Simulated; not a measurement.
Program: an electronic-structure code. Geometries: PBE0-D4/def2-TZVP. ΔE: electronic, gas phase. CBS: MP2 limit from def2 TZ/QZ plus the TZ coupled-cluster correction, frozen cores. This one scheme is used for every species. DFT in def2-TZVPP. B3LYP here is the variant with VWN-RPA as its local correlation; programs differ in this. One conformer a species, not always the lowest.

Consider the ligand exchange at the Si–C bond: `C[SiH](C)[AlH2]` + NH₃ → `C[SiH](N)[AlH2]` + CH₄.

| level | ΔE (kJ/mol) | difference from CCSD(T)/CBS |
| --- | --- | --- |
| PBE-D4 | -44.5 | 4.4 |
| r2SCAN-D4 | -49.3 | -0.4 |
| PBE0-D4 | -45.8 | 3.1 |
| B3LYP-D4 | -52.8 | -3.9 |
| ωB97X-V | -50.2 | -1.3 |
| ωB97M-V | -50.0 | -1.1 |
| B2PLYP | -53.2 | -4.3 |
| PBE | -45.1 | 3.8 |
| r2SCAN | -49.6 | -0.7 |
| PBE0 | -46.4 | 2.5 |
| B3LYP | -53.7 | -4.8 |
| HF/def2-TZVPP | -59.3 | -10.4 |
| MP2/def2-TZVPP | -50.3 | -1.4 |
| SCS-MP2/def2-TZVPP | -52.1 | -3.2 |
| CCSD/def2-TZVPP | -49.6 | -0.7 |
| CCSD(T)/def2-TZVPP | -48.3 | 0.6 |
| HF/def2-QZVPP | -59.7 | -10.8 |
| MP2/def2-QZVPP | -50.8 | -1.9 |
| SCS-MP2/def2-QZVPP | -52.6 | -3.7 |
| HF/CBS(def2) | -59.8 | -10.9 |
| MP2/CBS(def2) | -50.8 | -1.9 |
| CCSD/CBS(def2) | -50.1 | -1.2 |
| CCSD(T)/CBS | -48.9 | 0 |

Largest T1 diagnostic among the species: 0.011.

In def2-TZVPP, CCSD(T) changes the Hartree–Fock value by +11.0 kJ/mol (the triples alone add +1.2 kJ/mol) and MP2 changes it by +9.0 kJ/mol.

CCSD(T)/CBS has its own doubt, a few kJ/mol and more with outer-core shells, so smaller differences from it don't rank the levels.

Wall times of runs on species here (4 to 13 atoms): B97M-V/def2-TZVPP single point (3 runs), 1 to 8.5 s each on 2 to 4 threads; r2SCAN-D4/def2-TZVPP single point (4 runs), 0.6 to 5.5 s each on 2 to 4 threads; CCSD(T)/def2-QZVPP single point (2 runs), 4.8 to 10 s each on 2 threads; CCSD(T)/def2-TZVPP single point (4 runs), 0.55 s to 1.9 min each on 2 to 4 threads. They ran on AMD EPYC 7R13 or Arm Neoverse V1 (where recorded). Some hosts were shared, so the times are rough. The program was a development build.
